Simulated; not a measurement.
```yaml
crystal:
  periodic: [false, false, false]
  atoms:
    - {symbol: B, position_ang: [0.333503, -2.823854, -0.845262]}
    - {symbol: N, position_ang: [0.332992, -2.760865, 0.763112]}
    - {symbol: N, position_ang: [0.341812, -1.301022, -1.301884]}
    - {symbol: B, position_ang: [-0.963369, -0.554207, -0.821100]}
    - {symbol: B, position_ang: [0.354314, -1.280328, 1.348181]}
    - {symbol: N, position_ang: [-0.905123, -0.523180, 0.783388]}
    - {symbol: N, position_ang: [-0.956378, 0.950620, -1.298523]}
    - {symbol: B, position_ang: [-2.277732, 1.705603, -0.838526]}
    - {symbol: B, position_ang: [-0.928960, 0.944860, 1.351493]}
    - {symbol: N, position_ang: [-2.222012, 1.668925, 0.769702]}
    - {symbol: B, position_ang: [1.645870, -0.586259, -0.816615]}
    - {symbol: N, position_ang: [1.602915, -0.535303, 0.771486]}
    - {symbol: N, position_ang: [1.594434, 0.921291, -1.323957]}
    - {symbol: B, position_ang: [0.316131, 1.719996, -0.813164]}
    - {symbol: B, position_ang: [1.652499, 0.950977, 1.351954]}
    - {symbol: N, position_ang: [0.340513, 1.653753, 0.774756]}
    - {symbol: H, position_ang: [-0.693478, -3.380151, -1.229988]}
    - {symbol: H, position_ang: [1.358093, -3.389464, -1.226054]}
    - {symbol: H, position_ang: [-0.482269, -3.260484, 1.140971]}
    - {symbol: H, position_ang: [1.140580, -3.273163, 1.140284]}
    - {symbol: H, position_ang: [0.333718, -1.351412, -2.329110]}
    - {symbol: H, position_ang: [-1.967381, -1.132398, -1.223547]}
    - {symbol: H, position_ang: [0.356831, -1.326813, 2.574567]}
    - {symbol: H, position_ang: [-1.736933, -1.003457, 1.147487]}
    - {symbol: H, position_ang: [-1.005384, 0.971050, -2.325642]}
    - {symbol: H, position_ang: [-3.274348, 1.097205, -1.224227]}
    - {symbol: H, position_ang: [-2.253644, 2.876835, -1.215805]}
    - {symbol: H, position_ang: [-0.966330, 0.967615, 2.577988]}
    - {symbol: H, position_ang: [-3.062100, 1.211783, 1.146977]}
    - {symbol: H, position_ang: [-2.261315, 2.623362, 1.149695]}
    - {symbol: H, position_ang: [2.664269, -1.129463, -1.239159]}
    - {symbol: H, position_ang: [2.448755, -0.989156, 1.135511]}
    - {symbol: H, position_ang: [1.685459, 0.975368, -2.346924]}
    - {symbol: H, position_ang: [2.424434, 1.399292, -0.936006]}
    - {symbol: H, position_ang: [0.355837, 2.874437, -1.233197]}
    - {symbol: H, position_ang: [1.634017, 0.938453, 2.579171]}
    - {symbol: H, position_ang: [2.668010, 1.537219, 0.941130]}
    - {symbol: H, position_ang: [0.371760, 2.612358, 1.140878]}
basis:
  gaussian: {orbitals: cc-pVDZ}
magnetization: {spin_polarized: true, initial_magnetization: 0}
hamiltonian: {xc: {name: HF}}
correlation: {active_space: {window: {electrons: 40, orbitals: 30}}}
scf: {lower_state_search: off}
output: {forces: true}
```

```sh
$ dft run in.yaml --threads 2 --pin off --events-out ev --progress --plain --max-ram 32768MiB --backend cuda --devices 0, --max-vram 18GiB
```

Q: Predict how the program answers.

A: The program refused the input.
```
Error: invalid value for `correlation.active_space`: it starts from restricted Hartree–Fock orbitals; set hamiltonian.xc: hf without magnetization.spin_polarized
```

The run behind this (38 atoms in its input) lasted 0.05 s of wall time on one NVIDIA H100 GPU, with 2 threads of AMD EPYC 7R13. The host and GPU were shared, and the program was a development build.
